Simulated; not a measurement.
## Molecular dynamics of H5O2PZn

input.yaml

```yaml
crystal:
  periodic: [false, false, false]
  atoms:
    - { symbol: Zn, position_ang: [0.313715, -0.261224, 0.075048] }
    - { symbol: O, position_ang: [0.022249, 0.322574, 1.885017] }
    - { symbol: H, position_ang: [-0.666854, -0.15964, 2.387028] }
    - { symbol: O, position_ang: [-0.261521, -0.431161, -1.619741] }
    - { symbol: H, position_ang: [0.435442, -0.831994, -2.172125] }
    - { symbol: P, position_ang: [2.64501, -0.953261, 1.310805] }
    - { symbol: H, position_ang: [2.085857, -2.01948, 0.50661] }
    - { symbol: H, position_ang: [2.814594, -0.081764, 0.166889] }
    - { symbol: H, position_ang: [1.212409, -0.276749, 1.930365] }
basis:
  gaussian: { orbitals: def2-SVP }
hamiltonian:
  xc: pbe
  dispersion: d4
md:
  timestep: 0.5
  n_steps: 200
  ensemble: nve
  temperature: 100.0
  initial_velocities: maxwell_boltzmann
  seed: 11010
```

Launched with:

```bash
$ dft run input.yaml --threads 2 --pin off --max-ram 3072MiB --backend cpu --events-out ev --progress --plain --runs-dir out
```

It starts at the highest image of a converged band. Of that band: Beside the main top the profile has a ripple of under 15 meV (maxima at images 2, 7), which may be a very shallow well or noise. A vibrational analysis at the climbing image gives one clearly imaginary mode, 898i cm⁻¹: a first-order saddle point.

Output, in part (step lines, the closing report, with atoms numbered from 0):

```
md step     0: t =     0.00 fs  T =   100.0 K  F+E_penalty+E_count = -61854.63904245 eV  E_kin = 0.090482 eV  conserved = -61854.54856045 eV  (29 SCF iters)
md step     1: t =     0.50 fs  T =    98.8 K  F+E_penalty+E_count = -61854.63792922 eV  E_kin = 0.089391 eV  conserved = -61854.54853852 eV  (29 SCF iters)
md step     2: t =     1.00 fs  T =    95.5 K  F+E_penalty+E_count = -61854.63492064 eV  E_kin = 0.086435 eV  conserved = -61854.54848551 eV  (29 SCF iters)
md step     3: t =     1.50 fs  T =    91.1 K  F+E_penalty+E_count = -61854.63083784 eV  E_kin = 0.082415 eV  conserved = -61854.54842305 eV  (29 SCF iters)
md step     4: t =     2.00 fs  T =    86.5 K  F+E_penalty+E_count = -61854.62666287 eV  E_kin = 0.078291 eV  conserved = -61854.54837218 eV  (29 SCF iters)
md step     5: t =     2.50 fs  T =    82.7 K  F+E_penalty+E_count = -61854.62319667 eV  E_kin = 0.074848 eV  conserved = -61854.54834844 eV  (29 SCF iters)
md step     6: t =     3.00 fs  T =    80.1 K  F+E_penalty+E_count = -61854.62081726 eV  E_kin = 0.072461 eV  conserved = -61854.54835577 eV  (29 SCF iters)
md step     7: t =     3.50 fs  T =    78.5 K  F+E_penalty+E_count = -61854.61941899 eV  E_kin = 0.071033 eV  conserved = -61854.54838579 eV  (29 SCF iters)
[... lines left out ...]
Total energy: -61854.94679442 eV, -2273.1273679062 hartree
Atom 0 at    -0.001303    -0.121047     0.113504 Å, force     0.132001    -0.021264    -0.280822 eV/Å
Atom 1 at    -0.322888     0.390245     1.774354 Å, force    -0.139405     0.424096     0.384654 eV/Å
Atom 2 at    -0.524822     1.350938     1.813925 Å, force     0.071438    -0.333768     0.016630 eV/Å
Atom 3 at     0.197765    -0.678365    -1.565242 Å, force     0.544765    -0.243296    -0.183893 eV/Å
Atom 4 at     1.146028    -0.865928    -1.764664 Å, force    -0.530786     0.153286     0.085121 eV/Å
Atom 5 at     3.189069    -1.189029     1.234046 Å, force    -0.976272    -0.417693     0.166921 eV/Å
Atom 6 at     2.251546    -1.550760     0.165283 Å, force     0.347092     0.110257     0.099769 eV/Å
Atom 7 at     2.799196     0.194886     1.153780 Å, force    -0.064079     0.043441     0.059424 eV/Å
Atom 8 at     2.112377    -1.496566     2.206228 Å, force     0.615246     0.284939    -0.347803 eV/Å
Dipole moment:     0.148022     0.279717     0.016877 e Å
```

The steps, from the saved trajectory:

| time (fs) | T (K) | potential energy less start (eV) | conserved less start (meV/atom) |
| --- | --- | --- | --- |
| 0 | 100 | 0.000 | 0.00 |
| 3 | 80 | 0.018 | 0.02 |
| 6 | 72 | 0.025 | 0.02 |
| 9 | 80 | 0.019 | 0.01 |
| 12 | 80 | 0.019 | 0.02 |
| 15 | 106 | -0.005 | 0.02 |
| 18 | 145 | -0.041 | 0.00 |
| 21 | 165 | -0.058 | 0.01 |
| 24 | 173 | -0.066 | 0.03 |
| 27 | 222 | -0.110 | 0.01 |
| 30 | 268 | -0.152 | -0.01 |
| 33 | 256 | -0.141 | 0.04 |
| 36 | 310 | -0.190 | -0.02 |
| 39 | 297 | -0.178 | 0.02 |
| 42 | 304 | -0.184 | 0.03 |
| 45 | 345 | -0.222 | -0.02 |
| 48 | 307 | -0.187 | 0.04 |
| 51 | 355 | -0.231 | -0.01 |
| 54 | 342 | -0.219 | 0.02 |
| 57 | 366 | -0.241 | 0.01 |
| 60 | 391 | -0.264 | -0.01 |
| 63 | 364 | -0.239 | 0.03 |
| 66 | 396 | -0.268 | -0.01 |
| 69 | 362 | -0.237 | 0.04 |
| 72 | 402 | -0.273 | 0.00 |
| 75 | 399 | -0.270 | 0.00 |
| 78 | 393 | -0.265 | 0.02 |
| 81 | 414 | -0.284 | -0.01 |
| 84 | 390 | -0.262 | 0.03 |
| 87 | 438 | -0.306 | 0.00 |
| 90 | 426 | -0.295 | 0.02 |
| 93 | 445 | -0.312 | -0.01 |
| 96 | 435 | -0.303 | 0.02 |
| 99 | 428 | -0.296 | 0.02 |

The run went to its last step. The conserved energy stayed within 0.038 meV per atom of its start (net change 0.014 meV per atom), so the integration is sound. The kinetic energy rose, since the run started high on the potential surface and went downhill. It ends in pieces (H2O2Zn + H3P), so much of that is their flight and rotation, not heat. A run of 0.1 ps of so small a system gives no equilibrium averages. The orbitals stay closed-shell, which can raise the energy where a bond breaks towards radicals; this wasn't checked here.

Between its relaxed ends the band would form Zn1–P6, O2–H9 and break P6–H9. These pairs go: Zn1–P6 2.73 → 3.55 Å, O2–H9 1.33 → 3.11 Å, P6–H9 1.70 → 1.48 Å. In the last frame they stand as before the step (other bonds may differ from the relaxed reactants and products). It ends as H2O2Zn + H3P. Pairs count as bonded within 1.25 times the sum of covalent radii (0.12 Å more for H–H).

Last frame:

```xyz
9
Properties=species:S:1:pos:R:3
Zn -0.001 -0.121 0.114
O -0.323 0.390 1.774
H -0.525 1.351 1.814
O 0.198 -0.678 -1.565
H 1.146 -0.866 -1.765
P 3.189 -1.189 1.234
H 2.252 -1.551 0.165
H 2.799 0.195 1.154
H 2.112 -1.497 2.206
```

Run time: 6.5 min on 2 threads of Arm Neoverse V1, on a shared host, peak memory 0.15 GiB.
